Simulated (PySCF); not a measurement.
C4H10Se.
Numbering: `[CH3:1][CH2:2][CH2:3][Se:4][CH3:5]` (hydrogens: H6, H7, H8 on C1; H9, H10 on C2; H11, H12 on C3; H13, H14, H15 on C5)

Level: wB97X-D/def2-SVPD in PySCF, non-relativistic, on one gas-phase PBE0-D3(BJ)/def2-SVP geometry that isn't relaxed in the solvent. The solvent is an IEF-PCM continuum (Bondi radii, 1.10 Å for H, scaled by 1.2). Only the electrostatic response of the medium enters. Spin–orbit coupling is left out although an atom past zinc is present.

Gas phase at wB97X-D/def2-SVPD: HOMO -7.84 eV, LUMO 1.73 eV, dipole 1.70 D.

**Question.** What does the continuum do to the energy, the frontier levels and the dipole at wB97X-D/def2-SVPD in dichloromethane and acetonitrile?

**Answer.** 
```csv
solvent,ε,E(solvent) − E(gas) (kcal/mol),polarisation term (kcal/mol),distortion of the solute (kcal/mol),HOMO (eV),LUMO (eV),dipole (D)
dichloromethane,8.93,-2.74,-3.18,0.44,-7.96,1.76,2.31
acetonitrile,35.69,-3.20,-3.80,0.60,-7.99,1.75,2.43
```

The first energy column is the sum of the next two and covers electrostatics alone. From dichloromethane to acetonitrile the lowering changes by a factor 1.17, Onsager's factor (ε − 1)/(2ε + 1) by 1.14 and ε itself by 4.0.

**Question.** Which radius a makes the point-dipole formula ΔE = −[(ε − 1)/(2ε + 1)]·μ²/a³ give the value in acetonitrile, with the gas-phase dipole?

**Answer.** μ = 0.670 au and |ΔE| = 0.00510 Eh give a = 1.84 Å; the farthest nucleus lies 3.65 Å from the centroid of the nuclei, so such a sphere wouldn't even hold the nuclei. The formula assumes a rigid point dipole at the centre of a sphere.

**Question.** How does the static polarisability (wB97X-D/def2-SVPD, frozen core, with the continuum's full static response) change?

**Answer.** 
```json
{"medium": "gas", "isotropic (au)": "80.1", "principal values (au)": "68.9, 76.6, 94.8", "⟨r²⟩ of the electrons (bohr²)": "947.3"}
{"medium": "dichloromethane", "isotropic (au)": "106.3", "principal values (au)": "95.7, 104.1, 119.0", "⟨r²⟩ of the electrons (bohr²)": "947.0"}
{"medium": "acetonitrile", "isotropic (au)": "111.7", "principal values (au)": "102.2, 109.9, 123.1", "⟨r²⟩ of the electrons (bohr²)": "947.0"}
```

The isotropic value in acetonitrile is 1.40 times the gas-phase one; no cavity-field correction is applied. ⟨r²⟩ is taken about the centre of nuclear charge.

Conformer computed: `[CH3:1][CH2:2][CH2:3][Se:4][CH3:5]`: C1–C2–C3–Se4 179°, C2–C3–Se4–C5 70°.

The pairwise dispersion term of wB97X-D wasn't added to the energies; at a given geometry it leaves orbitals and properties as they are.

Timing: 3 timed runs behind this (TDDFT wB97X-D/def2-SVPD; inputs of 15 atoms) took 31 to 39 s of wall time each, on one thread (processor not recorded).
